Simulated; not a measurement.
Isoelectronic series with 10 electrons, each ion in its NIST ground configuration. Method: scalar-relativistic Kohn-Sham, PBE, spin-polarised, spherical densities, point nucleus; computed with a radial shooting solver on a logarithmic mesh with Libxc functionals. Total energies (hartree) and mean radii <r> (bohr):

ion    configuration  E (hartree)       2p       2s       1s
Ne              [Ne]   -129.01346   0.9815   0.8970   0.1579
Ar8+            [Ne]   -507.99391   0.3696   0.4088  0.08568
Fe16+           [Ne]  -1148.50635   0.2305   0.2624  0.05841
Se24+           [Ne]  -2056.55415   0.1672   0.1922  0.04405
Mo32+           [Ne]  -3241.15891   0.1308   0.1506  0.03514
Sn40+           [Ne]  -4714.65934   0.1071   0.1231  0.02903
Ce48+           [Ne]   -6493.3981  0.09030   0.1032  0.02455
Dy56+           [Ne]   -8598.7879  0.07780  0.08823  0.02109
W64+            [Ne]  -11058.9621  0.06808  0.07634  0.01832
Pb72+           [Ne]  -13911.4162  0.06028  0.06660  0.01603
Th80+           [Ne]  -17207.4438  0.05387  0.05838  0.01407
Cf88+           [Ne]  -21020.1211  0.04849  0.05125  0.01235
Sg96+           [Ne]  -25460.1041  0.04390  0.04489  0.01080

Run times: 13 timed runs behind this took 0.08 to 0.12 s of wall time each (median 0.1 s), on one thread (processor not recorded).
